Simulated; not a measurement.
Reaction (formal exchange of groups at the In–I bond): `[InH2][I]` + `B[SiH2]CBr` → `B[SiH2][InH2]` + `BrCI`

Program: an electronic-structure code. Geometries: PBE0-D4/def2-TZVP. ΔE: electronic, gas phase. CBS: MP2 limit from def2 TZ/QZ plus the TZ coupled-cluster correction, frozen cores. def2 core potentials past Kr. For Br, I, In outer-core shells are correlated without core-valence functions, which leaves a few kJ/mol of doubt a bond. Scalar relativity is left out up to krypton. One conformer a species, not always the lowest.

`[InH2][I]`:

Z-matrix (Å, degrees):
```
In
I 1 2.673
H 1 1.708 2 113.9
H 1 1.708 2 113.9 3 -180.0
```

`B[SiH2]CBr`:

```xyz
10

B    -0.903   -1.681   -0.290
Si   -0.043    0.098   -0.666
C     0.615    0.954    0.879
Br    1.426    2.665    0.428
H    -1.001   -2.152    0.805
H    -1.349   -2.316   -1.201
H     1.087   -0.098   -1.617
H    -1.045    0.992   -1.313
H    -0.175    1.168    1.599
H     1.387    0.369    1.376
```

`B[SiH2][InH2]`:

Cartesian coordinates in Å:
```
B -0.994 -0.633 -0.646
Si -0.518 -0.664 1.178
In 1.014 0.896 -0.469
H -1.776 0.181 -1.050
H -0.512 -1.427 -1.405
H 0.500 -1.570 1.772
H -0.981 0.320 2.191
H 1.048 1.316 -2.136
H 2.219 1.580 0.564
```

`BrCI`:

```xyz
5

Br    1.606    0.451   -0.812
C    -0.001    0.092    0.176
I    -1.379   -1.185   -0.818
H    -0.504    1.036    0.351
H     0.278   -0.394    1.103
```

```csv
species,HF/def2-QZVPP energy (Eh)
`[InH2][I]`,-487.07820
`B[SiH2]CBr`,-2927.45530
`B[SiH2][InH2]`,-506.27598
`BrCI`,-2908.16597
```

Q: Work out ΔE.

A: ΔE = (-506.27598) + (-2908.16597) − (-487.07820) − (-2927.45530) = 0.09155 Eh = +240.4 kJ/mol. CCSD(T)/CBS gives +152.0 kJ/mol.

Largest T1 diagnostic among the species: 0.015.

The D4 term adds −5.1 kJ/mol with B3LYP and −2.2 kJ/mol with PBE0; it sums over pairs of atoms, weighted by their polarisabilities, and B3LYP, whose exchange is more repulsive, gets the larger term. From PBE to PBE0 (25 % exact exchange), in def2-TZVPP and without D4, ΔE moves by +22.6 kJ/mol.

B3LYP here is the variant with VWN-RPA as its local correlation; programs differ in this.

Wall times of runs on species here (4 to 10 atoms): PBE0-D4/def2-TZVPP single point (4 runs), 1.6 to 3.2 s each on 2 to 4 threads; MP2/def2-QZVPP single point (4 runs), 5.5 to 22 s each on 2 to 4 threads; PBE0-D4/def2-TZVP relaxation (4 runs), 11 to 28 s each on 2 to 4 threads; PBE0-D4/def2-TZVP vibrational analysis (3 runs), 18 s to 2 min each on 2 threads; CCSD(T)/def2-TZVPP single point (4 runs), 9 s to 2.3 min each on 2 to 4 threads. The processor was Arm Neoverse V2 (where recorded). Some hosts were shared, and the program was a development build.
